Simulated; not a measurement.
Values are calculated unless marked as measured or tabulated.
Task: All-electron atom: Np LXIV in [Ar] 3d10 4s2. Code: a radial shooting solver on a logarithmic mesh with Libxc functionals. Model: scalar-relativistic Kohn-Sham, r2SCAN, spin-polarised, spherical densities, finite nucleus; meta-GGA in the generalised Kohn-Sham scheme; Fermi nuclear charge, rms radius 5.7436 fm. Some entries of the table are withheld. Estimate them.

orbital,occ.,eigenvalue (eV),<1/r> (bohr^-1)
1s,2,(1),125.0
2s,2,-26303.39,29.56
2p,6,-22456.02,24.55
3s,2,-9381.635,11.11
3p,6,-8297.906,(2)
3d,10,-7412.934,8.990
4s,2,-4644.954,(3)

Result: 
(1) 1s eigenvalue (eV): -123125.2
(2) 3p <1/r> (bohr^-1): 9.711
(3) 4s <1/r> (bohr^-1): 5.474

The run behind this took 0.14 s on one thread (processor not recorded).
